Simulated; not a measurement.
All-electron atom: Es51+ in [Kr] 4d10 4f2.

Calculated with a radial shooting solver on a logarithmic mesh with Libxc functionals: non-relativistic Kohn-Sham, PBE, spin-polarised, spherical densities, point nucleus; open shells are filled with parallel spins first (spin-orbit coupling, left out, can overturn this in heavy ions); relativity is left out, which matters for an element this heavy.

Energy parts (hartree):
part                       energy
total                 -28780.6071
kinetic                28777.6633
electron-nucleus      -63600.0602
Hartree                 6429.8275
exchange-correlation    -388.0377

Orbitals (lengths in bohr, moments of r in powers of bohr; <r^-3> diverges for s and p1/2; r(max) is where P^2 peaks):
orbital	occ.	eigenvalue (hartree)	<1/r>	<r^-3>	r(max)	<r>
1s up	1	-4388.993	98.44	-	0.01014	0.01527
1s down	1	-4388.993	98.44	-	0.01014	0.01527
2s up	1	-846.6194	23.42	-	0.05475	0.06371
2s down	1	-846.6059	23.42	-	0.05475	0.06371
2p up	3	-823.8692	23.47	35380	0.04233	0.05368
2p down	3	-823.8614	23.47	35380	0.04233	0.05368
3s up	1	-282.9873	9.383	-	0.1467	0.1562
3s down	1	-282.7797	9.387	-	0.1466	0.1562
3p up	3	-271.9883	9.345	8310	0.1372	0.1478
3p down	3	-271.8018	9.349	8319	0.1371	0.1478
3d up	5	-251.5846	9.280	1518	0.1066	0.1277
3d down	5	-251.4541	9.284	1519	0.1066	0.1276
4s up	1	-128.7862	4.638	-	0.3051	0.3101
4s down	1	-128.6279	4.633	-	0.3052	0.3103
4p up	3	-123.6150	4.585	2640	0.2998	0.3057
4p down	3	-123.4521	4.580	2633	0.2999	0.3059
4d up	5	-114.2230	4.485	464.4	0.2833	0.2935
4d down	5	-114.0429	4.479	463.0	0.2835	0.2938
4f up	2	-102.1698	4.323	132.5	0.2291	0.2656
4f down	0	-101.9373	4.320	132.3	0.2292	0.2659

The highest occupied level is 4f up at -2780.2 eV. For comparison, the ionisation energy in NIST's Atomic Spectra Database is 2760 eV (theoretical). In exact Kohn-Sham theory the highest level is minus the ionisation energy, but local and semilocal functionals leave it too shallow, through self-interaction and a potential that decays too fast; potentials with the right tail come closer. Spin moment in Bohr magnetons: 2.

Time and hardware: the run behind this needed 0.22 s (wall time) on one thread (processor not recorded).
